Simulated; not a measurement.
Effect of the nuclear size on neutral meitnerium, [Rn] 5f14 6d7 7s2. Method: Dirac Kohn-Sham, LDA (Slater exchange, Perdew-Wang correlation), spin-unpolarised, spherical densities, finite nucleus; open shells fill j = l - 1/2 first; Fermi nuclear charge, rms radius 6.02 fm; computed with a radial shooting solver on a logarithmic mesh with Libxc functionals. The rms radius is varied about that value; shifts are against it.

rms radius (fm)  total energy shift (eV)  density at nucleus (e/bohr^3)  1s1/2 shift (meV)  2s1/2 shift (meV)  6s1/2 shift (meV)  6p1/2 shift (meV)  7s1/2 shift (meV)  6d5/2 shift (meV)  7p1/2 (empty) shift (meV)
5.3394                              -420                      2.952e+07            -152000             -31200               -142              -14.0              -13.1               5.83                       1.08
5.6825                              -209                      2.798e+07             -75700             -15500              -70.5              -6.97              -6.49               2.90                      0.537
6.0196                                 0                      2.662e+07              0.000              0.000              0.000              0.000              0.000              0.000                      0.000
6.2182                               124                      2.588e+07              44900               9210               41.8               4.15               3.85              -1.72                     -0.318
7.0249                               634                      2.329e+07             229000              47000                213               21.3               19.6              -8.79                      -1.62

Slopes of the eigenvalues against <r^2> in GHz/fm^2, as finite differences over the two radii next to the reference (eigenvalue slopes, not the field-shift constants of lines): 1s1/2 4570000, 2s1/2 939000, 6s1/2 4260, 6p1/2 422, 7s1/2 392, 6d5/2 -175, 7p1/2 (empty) -32.4.

Run times: 5 timed runs behind this took 0.22 s of wall time each, on one thread (processor not recorded).
